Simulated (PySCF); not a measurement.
Work out the structure from these simulated measurements.

Formula: C3H12GaSb.

- Polarisability: 120.9 au [PBE0/def2-SVPD]
- UV, strongest line: among the 15 lowest singlet transitions: S12 at 7.15 eV (173 nm, f = 1.081) [TDDFT PBE0/def2-SVPD]
- UV, first state: lowest singlet excitation: 6.24 eV (199 nm, f = 0.102 summed over 2 states within 0.01 eV) [TDDFT PBE0/def2-SVPD]
- 1H NMR: chemical shifts (computed TMS as zero) by class: 3.90 (3 H), 0.80 (9 H) ppm [GIAO B3LYP/pcSseg-1 (pcSseg-2 on Ga, def2-TZVP on Sb)]
- 13C NMR: chemical shifts (computed TMS as zero) by class: 5.6 (3 C) ppm [GIAO B3LYP/pcSseg-1 (pcSseg-2 on Ga, def2-TZVP on Sb)]
- Rotational structure: rotational constants A, B, C: 2.727, 0.840, 0.839 GHz [PBE0-D3(BJ)/def2-SVP]

The electronic properties come from PySCF, for the isolated species, density fitting. Levels stand in brackets. Geometry: PBE0-D3(BJ)/def2-SVP; no solvent, vibrations or thermal averaging. Atoms past krypton carry effective core potentials; spin–orbit coupling is left out. NMR values are class means; diastereotopic atoms form classes of their own.

Q: What is the compound? Reason from the data.

A: 3 carbons fall into 1 class: carbon bonded to Sb and 3 H (5.6 ppm, 3 C). Hydrogen classes from least to most shielded: 3 H on a gallium bonded to Sb and 3 H (3.90 ppm), 9 H on 3 like atoms (carbon bonded to Sb and 3 H) (0.80 ppm). The optimised geometry has point group C3 and is a prolate symmetric top (the spread among constants that symmetry makes equal is optimisation noise). Structure: `[H][Ga]([H])([H])<-[Sb]([CH3])([CH3])[CH3]` (Ga(SbMe3)H3). The assignments are read from this structure; whether some other isomer fits the data as well wasn't checked. NMR values of atoms bound to Ga and Sb lack the spin–orbit term that these neighbours bring.

Run times: 3 timed runs behind this (inputs of 17 atoms) took 42 s to 1.9 min of wall time each, on one thread of Arm Neoverse V1. Among them: TDDFT PBE0/def2-SVPD, 75 s; PBE0-D3(BJ)/def2-SVP geometry optimisation, 1.9 min. Each time covers all that its run computed. The hosts were shared with other jobs, which can slow a run.
